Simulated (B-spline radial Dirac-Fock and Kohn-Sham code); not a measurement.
**Auger decay of the 4p3/2 hole in Lr⁷⁺**

System: the Lr⁷⁺ ion in the configuration [Rn] 5f10.

Level of theory: one-electron (LDA, Dirac) transition rates at Dirac-Fock energies; a radial atomic solver. Kinetic energies are configuration averages from the vacuum level; the two-hole energies are estimated from single-hole states.

```
transition  kinetic energy (eV)  width (meV)  share (%)
   N3-N4O4                 6.71          228        2.6
   N3-N4O5                24.43          329        3.8
   N3-N5O4                83.92         1370       15.7
   N3-N5O5                102.9         1630       18.6
   N3-N6O1                171.5          134        1.5
   N3-N4P3                190.4         87.5        1.0
   N3-N7O1                192.9          314        3.6
   N3-N5P1                206.8          298        3.4
   N3-N5P2                241.3          293        3.3
   N3-N5O6                258.8          201        2.3
   N3-N5O7                262.1          246        2.8
   N3-N5P3                268.4          257        2.9
   N3-N7O2                284.6          212        2.4
   N3-N6O3                384.0          565        6.5
   N3-N7O3                405.4          684        7.8
   N3-N6O5                539.7         82.3        0.9
   N3-N7O5                561.3          117        1.3
   N3-N7O7                720.9         86.7        1.0
   N3-N7P3                727.0         86.3        1.0
   N3-O3O3                759.0         81.6        0.9
   N3-O3O4                895.6          105        1.2
   N3-O3O5                915.3          138        1.6
   N3-O3O6               1068.5         74.4        0.8
   N3-O3O7               1072.0         90.4        1.0
```

Coster-Kronig rates are the weakest part of this model and often come out 1.5 to 2.5 times too large. The listed channels hold 88 % of the non-radiative rate. Summed by principal shells, of 8.75 eV in all: NNO 74.8 %, NNP 14.8 %, NOO 8.2 %, NOP 1.5 %, NNN 0.6 %.

Values without a named source are computed, but for edge energies of neutral atoms, which are taken from tables.
